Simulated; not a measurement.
The multiplicity was assumed; other spin states weren't computed.

Z-matrix (Å, degrees):
```
B
B 1 1.6161
B 2 1.6161 1 144.00
B 1 1.6163 2 144.03 3 -0.01
B 4 1.6163 1 143.97 2 -0.03
B 5 1.6163 4 143.97 1 0.00
B 6 1.6161 5 144.03 4 0.03
B 7 1.6161 6 144.00 5 0.01
B 8 1.6163 7 144.03 6 -0.01
B 9 1.6163 8 143.97 7 -0.03
B 2 1.7098 3 61.80 10 94.90
B 11 1.6163 2 61.79 3 -159.55
B 11 1.6163 12 143.97 2 -94.86
B 13 1.6161 11 144.03 12 0.03
B 14 1.6161 13 144.00 11 0.01
B 15 1.6163 14 144.03 13 -0.01
B 16 1.6163 15 143.97 14 -0.03
B 17 1.6163 16 143.97 15 0.00
B 18 1.6161 17 144.03 16 0.03
B 19 1.6161 18 144.00 17 0.02
```
Charge 0, spin multiplicity 1.

What is the computed HOMO–LUMO gap, total energy, dipole moment, LUMO and HOMO (CAM-B3LYP-D3(BJ)/def2-SVPD // PBE0-D3(BJ)/def2-SVP)?


The HOMO–LUMO gap is 4.34 eV and the total energy is -495.9756 Ha. The dipole moment is 0.00 D, the LUMO is -2.63 eV and the HOMO is -6.97 eV.
